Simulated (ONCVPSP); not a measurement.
# Cutoff test, Rn, ONCV

Rn (Z = 86), optimised norm-conserving Vanderbilt (ONCV), made with ONCVPSP 4.0.1 (PBE, scalar-relativistic). Core [Xe] 4f14 5d10, reference 6s2 6p6. Waves: 6s: rc 1.75 bohr, ncon 3, nbas 7, qcut 3 1/bohr, 2 projectors, debl 1 Ha; 6p: rc 1.75 bohr, ncon 4, nbas 7, qcut 3.9 1/bohr, local. Local part: the p channel. Core correction: Teter function, fcfact 1.7, rcfact 1.6.

Q: For each optimised wave give the share of its norm inside rc, the residual kinetic energy above qcut (Ha) and the cutoffs (Ha) for errors of 10, 1, 0.1 and 0.01 mHa per electron.

A:

| wave | norm inside rc | residual KE | 10 mHa | 1 mHa | 0.1 mHa | 0.01 mHa |
| --- | --- | --- | --- | --- | --- | --- |
| 6s | 0.461 | 3.0e-02 | 10.7 | 42.0 | 75.0 | not reached |
| s projector 2 | 0.090 | 1.5e-02 | 5.0 | 21.4 | 62.4 | not reached |
| 6p | 0.196 | 2.2e-03 | 4.6 | 23.1 | 47.2 | 67.2 |

The occupied waves need 42 Ha and 75 Ha for 1 and 0.1 mHa.

Time and hardware: the ONCVPSP run behind this needed 3.3 s on one thread (processor not recorded).
